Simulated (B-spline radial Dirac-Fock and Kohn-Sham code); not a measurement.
X-ray scattering factor of Xe⁶⁺

System: xenon as Xe⁶⁺ in the configuration 1s2 2s2 2p6 3s2 3p6 3d10 4s2 4p6 4d9 5s2 5p1 (not the ground configuration).

Input file task.json (cfg lists n, l and occupation; rrms is the nuclear radius in fm):

```json
{"items": [{
  "Z": 54,
  "q": 6,
  "cfg": [[1, 0, 2], [2, 0, 2], [2, 1, 6], [3, 0, 2], [3, 1, 6], [3, 2, 10], [4, 0, 2], [4, 1, 6], [4, 2, 9], [5, 0, 2], [5, 1, 1]],
  "A": 132,
  "rrms": 4.7859,
  "do": ["scatter"],
  "s": [0.0, 0.05, 0.1, 0.15, 0.2, 0.25, 0.3, 0.35, 0.4, 0.45, 0.5, 0.6, 0.7, 0.8, 0.9, 1.0, 1.1, 1.2, 1.4, 1.6, 1.8, 2.0, 2.5, 3.0, 3.5, 4.0, 5.0, 6.0],
  "pz": [0, 0.1, 0.14, 0.21, 0.29, 0.42, 0.6, 0.87, 1.2, 1.8, 2.5, 3.6, 5.2, 7.5, 11.0, 15.0, 22.0, 32.0, 45.0, 65.0, 93.0],
  "hv_scatter": [1000, 5000, 8047.8, 17479.3, 30000, 50000, 500000, 1000000]
}]}
```

Launch: `python xray_run.py task.json out`

Level of theory: Dirac-Fock orbitals of the configuration average with a finite nucleus; a radial finite-basis atomic code. f₀ is the Fourier transform of the spherical electron density, S the Waller-Hartree incoherent function, and s = sin θ/λ. The electron scattering factor follows from the Mott-Bethe formula f_e = 0.023934 Å⁻¹·(Z − f₀)/s².

| s (Å⁻¹) | f₀ | S | f_e (Å) |
| --- | --- | --- | --- |
| 0 | 48.000 | 0.000 | – |
| 0.05 | 47.565 | 0.493 | 61.605 |
| 0.1 | 46.327 | 1.808 | 18.365 |
| 0.15 | 44.460 | 3.575 | 10.148 |
| 0.2 | 42.194 | 5.441 | 7.064 |
| 0.25 | 39.744 | 7.216 | 5.459 |
| 0.3 | 37.280 | 8.864 | 4.446 |
| 0.35 | 34.906 | 10.411 | 3.731 |
| 0.4 | 32.677 | 11.887 | 3.190 |
| 0.45 | 30.614 | 13.299 | 2.764 |
| 0.5 | 28.720 | 14.649 | 2.420 |
| 0.6 | 25.428 | 17.169 | 1.900 |
| 0.7 | 22.762 | 19.501 | 1.526 |
| 0.8 | 20.648 | 21.673 | 1.247 |
| 0.9 | 18.974 | 23.656 | 1.035 |
| 1 | 17.610 | 25.414 | 0.871 |
| 1.1 | 16.442 | 26.943 | 0.743 |
| 1.2 | 15.382 | 28.268 | 0.642 |
| 1.4 | 13.412 | 30.467 | 0.496 |
| 1.6 | 11.573 | 32.282 | 0.397 |
| 1.8 | 9.926 | 33.852 | 0.326 |
| 2 | 8.548 | 35.232 | 0.272 |
| 2.5 | 6.314 | 38.013 | 0.183 |
| 3 | 5.231 | 40.071 | 0.130 |
| 3.5 | 4.567 | 41.630 | 0.097 |
| 4 | 3.992 | 42.836 | 0.075 |
| 5 | 2.935 | 44.496 | 0.049 |
| 6 | 2.150 | 45.484 | 0.034 |

f₀ starts at the number of electrons, 48, and has fallen to half at s ≈ 0.65 Å⁻¹. The sum of ⟨r²⟩ over the electrons is 23.92 bohr². For an ion f_e diverges as s goes to zero, because of the net charge.

Values without a named source are computed, but for edge energies of neutral atoms, which are taken from tables.
